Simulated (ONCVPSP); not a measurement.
## Pseudopotential generation for N (Z = 7): ONCV, LDA (Perdew-Wang 92), scalar-relativistic.

ONCVPSP 4.0.1 input, shortened (lines: element, Z, core and valence counts, functional; n l f; lmax; l rc ep ncon nbas qcut; lloc lpopt rc5 dvloc0; l nproj debl; icmod fcfact rcfact), LDA (Perdew-Wang 92), scalar-relativistic:

```
  N 7.00    1    2  -001012      upf
    1    0    2.00
    2    0    1.50
    2    1    3.50
    2
    0    0.80    0.00    4    8    7.30
    1    1.65    0.00    4    7    7.50
    2    1.62    0.26    4    9    8.70
    4    5    0.60   -1.00
    0    1    1.60
    1    2    1.30
    2    2    3.20
    0    0.00    0.00
```

All-electron outer shells of the reference configuration (LDA (PZ), scalar-relativistic, ld1.x):

```
shell  level (eV)  outermost node (bohr)  outermost maximum (bohr)
   1s     -381.89                      –                      0.15
   2s      -18.65                   0.32                      1.02
   2p       -7.45                      –                      0.97
```

(1) Estimate the cutoffs (Ha) at which the residual kinetic energy of the hardest occupied pseudo-wave falls to 1 and 0.1 mHa per electron.

(2) Does the potential have ghost states?

(3) Which valence shell sets the plane-wave cutoff?

(4) Tests: 2s2 2p3; 2s2 2p2; 2s2 2p1; 2s2 2p0. Which has the largest error in its energy relative to the reference configuration, and how large is it?

## Answers

(1) 29 Ha and 106 Ha.

(2) No bound ghost flagged; GHOST(+) flagged for d at 166.9 eV.

(3) 2s: 29 Ha for 1 mHa per electron, against 21 Ha for 2p.

(4) 2s2 2p0, with +1156 meV (all-electron minus pseudo) on +84.28 eV.

Cost: the ONCVPSP run behind this needed 2.8 s of wall time on one thread (processor not recorded).
